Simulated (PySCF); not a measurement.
**Ra: excitation energy**

Ra [Rn] 7s2 (1S) → Ra [Rn] 6d2 (3F), as a difference of total energies. Calculation: PySCF 2.14, in aug-cc-pVTZ-X2C; the spin-free X2C one-electron Hamiltonian (Gaussian nucleus). Correlated levels: valence: [Rn] frozen. The calculations carry no spin-orbit coupling.

```csv
method,excitation energy (eV)
UHF,3.349
MP2 (valence),3.676
SCS-MP2 (valence),3.825
CCSD (valence),3.737
```

**Question.** How much does correlation contribute at MP2 (valence)?

**Answer.** 3.676 − (3.349) = 0.327 eV, measured against UHF.

A first-order spin-orbit estimate (lowest level to lowest level, LS coupling) adds -0.130 eV.

With two correlated electrons CCSD is exact in that space.
